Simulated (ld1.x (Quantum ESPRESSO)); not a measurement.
## Pseudopotential generation for uranium (U): TM semilocal, PBEsol, scalar-relativistic.

The input file (ld1.x (Quantum ESPRESSO) 7.5):

```
&input
   title='U', zed=92., rel=1, dft='PBESOL', iswitch=3,
   config='[Rn] 5f3 6d1 7s2 7p0',
   nld=4, rlderiv=4.20, eminld=-4.0, emaxld=5.0, deld=0.02
 /
 &inputp
   pseudotype=1, tm=.true., lloc=3,
   nlcc=.false.,
   file_pseudopw='U.pp', file_wfcaegen='ae.wfc', file_wfcncgen='nc.wfc'
 /
4
7S  1  0   2.00   0.00  3.55  3.55  0.0
6P  2  1   6.00   0.00  2.25  2.25  0.0
6D  3  2   1.00   0.00  3.85  3.85  0.0
5F  4  3   3.00   0.00  1.40  1.40  0.0
 &test
   configts(1)='5f3 6p6 6d1 7s2 7p0'
 /
```

Command:

```bash
ld1.x < U.in > U.out
```

The program printed (shortened: banner, matrices, multipoles, cross overlaps and the repeated all-electron block are left out):

```
Program LD1 v.7.5
     --------------------------- All-electron run ----------------------------

     U
     scalar relativistic calculation

     atomic number is 92.00
     dft =PBESOL   lsd =0 sic =0 latt =0  beta=0.20 tr2=1.0E-14
     Exchange-correlation= PBESOL
                           (   1   4  10   8   0   0   0)
     mesh =1291 r(mesh) =  99.80432 a.u. xmin = -7.00 dx = 0.01250
     1 Ry =  13.60569312 eV, c = 137.03599908

     n l     nl                  e(Ry)          e(Ha)          e(eV)
     1 0     1S 1( 2.00)     -8531.2383     -4265.6191   -116073.4096
     2 0     2S 1( 2.00)     -1595.1404      -797.5702    -21702.9903
     2 1     2P 1( 6.00)     -1324.4391      -662.2195    -18019.9113
     3 0     3S 1( 2.00)      -402.7302      -201.3651     -5479.4232
     3 1     3P 1( 6.00)      -327.6313      -163.8157     -4457.6512
     4 0     4S 1( 2.00)      -102.6013       -51.3007     -1395.9619
     4 1     4P 1( 6.00)       -78.0831       -39.0415     -1062.3743
     3 2     3D 1(10.00)      -262.6928      -131.3464     -3574.1171
     5 0     5S 1( 2.00)       -22.8035       -11.4018      -310.2581
     5 1     5P 1( 6.00)       -15.2238        -7.6119      -207.1304
     4 2     4D 1(10.00)       -53.4828       -26.7414      -727.6711
     6 0     6S 1( 2.00)        -3.5217        -1.7609       -47.9153
     5 2     5D 1(10.00)        -7.2716        -3.6358       -98.9345
     4 3     4F 1(14.00)       -27.4006       -13.7003      -372.8045
     6 1     6P 1( 6.00)        -1.7093        -0.8547       -23.2569
     5 3     5F 1( 3.00)        -0.2472        -0.1236        -3.3629
     6 2     6D 1( 1.00)        -0.1725        -0.0863        -2.3475
     7 0     7S 1( 2.00)        -0.3136        -0.1568        -4.2663
     7 1     7P 1( 0.00)        -0.0827        -0.0413        -1.1251

     final scf error:  4.9E-15 reached in  35 iterations

     Etot =  -55944.455509 Ry,  -27972.227754 Ha, -761163.093582 eV

     Ekin =   65879.606074 Ry,   32939.803037 Ha,  896337.703311 eV
     Encl = -141715.626982 Ry,  -70857.813491 Ha,-1928139.331445 eV
     Eh   =   20821.689633 Ry,   10410.844816 Ha,  283293.519446 eV
     Exc  =    -930.124234 Ry,    -465.062117 Ha,  -12654.984895 eV

     normalization and overlap integrals

     s(1S/1S) =  1.000000  <r> =   0.0136  <r2> =    0.0003  r(max) =   0.0082
     s(2S/2S) =  1.000000  <r> =   0.0573  <r2> =    0.0039  r(max) =   0.0481
     s(2P/2P) =  1.000000  <r> =   0.0534  <r2> =    0.0035  r(max) =   0.0414
     s(3S/3S) =  1.000000  <r> =   0.1478  <r2> =    0.0250  r(max) =   0.1375
     s(3P/3P) =  1.000000  <r> =   0.1521  <r2> =    0.0269  r(max) =   0.1392
     s(4S/4S) =  1.000000  <r> =   0.3202  <r2> =    0.1156  r(max) =   0.3060
     s(4P/4P) =  1.000000  <r> =   0.3451  <r2> =    0.1351  r(max) =   0.3257
     s(3D/3D) =  1.000000  <r> =   0.1384  <r2> =    0.0224  r(max) =   0.1140
     s(5S/5S) =  1.000000  <r> =   0.6667  <r2> =    0.4967  r(max) =   0.6317
     s(5P/5P) =  1.000000  <r> =   0.7513  <r2> =    0.6333  r(max) =   0.7070
     s(4D/4D) =  1.000000  <r> =   0.3581  <r2> =    0.1475  r(max) =   0.3298
     s(6S/6S) =  1.000000  <r> =   1.4702  <r2> =    2.4143  r(max) =   1.3542
     s(5D/5D) =  1.000000  <r> =   0.8834  <r2> =    0.8862  r(max) =   0.8011
     s(4F/4F) =  1.000000  <r> =   0.3546  <r2> =    0.1473  r(max) =   0.2839
     s(6P/6P) =  1.000000  <r> =   1.8201  <r2> =    3.7319  r(max) =   1.6132
     s(5F/5F) =  1.000000  <r> =   1.4988  <r2> =    2.8573  r(max) =   1.0679
     s(6D/6D) =  1.000000  <r> =   3.2741  <r2> =   12.8815  r(max) =   2.4066
     s(7S/7S) =  1.000000  <r> =   4.0434  <r2> =   18.4731  r(max) =   3.4581
     s(7P/7P) =  1.000000  <r> =   6.0430  <r2> =   42.0641  r(max) =   4.9072

     ------------------------ End of All-electron run ------------------------

     --------------------- Generating NC pseudopotential ---------------------

      Generating local pot.: lloc=3, matching radius rcloc =   1.4000

      Wfc   7S  rcut= 3.590  Using Troullier-Martins method

      Wfc   6P  rcut= 2.233  Using Troullier-Martins method

      Wfc   6D  rcut= 3.870  Using Troullier-Martins method

     ------------------- End of pseudopotential generation -------------------

     Computing logarithmic derivative in   4.19747
     Message from routine run_pseudo:
     Warning: convergence not achieved

       Warning: n=3, l=1 expected 1 nodes, found 0
       Setting wfc to zero for this iteration
       (This warning will only be printed once per wavefunction)

     Computing logarithmic derivative in   4.19747
     Computing the partial wave expansion
     R is outside the sphere for l=    0 j= 0.00
     R is outside the sphere for l=    1 j= 0.00
     R is outside the sphere for l=    2 j= 0.00
       no projector for channel:   3

     ---------------------- Testing the pseudopotential ----------------------

     U
     scalar relativistic calculation

     atomic number is 92.00   valence charge is 12.00
     dft =PBESOL   lsd =0 sic =0 latt =0  beta=0.20 tr2=1.0E-14
     mesh =1291 r(mesh) =  99.80432 xmin = -7.00 dx = 0.01250

     n l     nl             e AE (Ry)        e PS (Ry)    De AE-PS (Ry)
     4 3     5F   1( 3.00)       -0.24716       -0.24712       -0.00005
     2 1     6P   1( 6.00)       -1.70935       -1.70935        0.00000
     3 2     6D   1( 1.00)       -0.17254       -0.17254        0.00000
     1 0     7S   1( 2.00)       -0.31357       -0.31357        0.00000
     3 1     7P   1( 0.00)       -0.08269       -0.08269        0.00000

     eps = 4.7E-10  iter =201

     Etot =  -55944.455509 Ry,  -27972.227754 Ha, -761163.093582 eV
     Etotps =   -69.494743 Ry,     -34.747371 Ha,    -945.524146 eV

     Ekin =      45.388440 Ry,      22.694220 Ha,     617.541180 eV
     Encl =    -179.438924 Ry,     -89.719462 Ha,   -2441.390935 eV
     Ehrt =      60.494983 Ry,      30.247492 Ha,     823.076176 eV
     Ecxc =      -9.172093 Ry,      -4.586046 Ha,    -124.792682 eV
     Epseu=      13.232851 Ry,       6.616426 Ha,     180.042114 eV

     ---------------------- End of pseudopotential test ----------------------
```

Generation and configuration tests took about 6.1 s on one core of a shared server CPU.
